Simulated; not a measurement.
Input:

Input:
```yaml
crystal:
  periodic: [false, false, false]
  atoms:
    - {symbol: F, position_ang: [-0.68187882, 1.09600989, -0.34528769]}
    - {symbol: C, position_ang: [-0.28244336, 0.03809732, 0.47777487]}
    - {symbol: F, position_ang: [-0.77679756, -1.06371515, -0.22503759]}
    - {symbol: Br, position_ang: [1.79185708, -0.07240275, 0.13009185]}
basis:
  gaussian:
    orbitals: def2-TZVP
hamiltonian:
  xc: b3lyp
  dispersion: d3bj
total_charge: -1
relax: {f_tol: 0.002, max_steps: 150}
```

Problem. Predict the final energy.

Solution. -2812.09294 Eh (B3LYP-D3(BJ)/def2-TZVP). The basis has 141 functions. The run takes roughly 40 core-seconds.
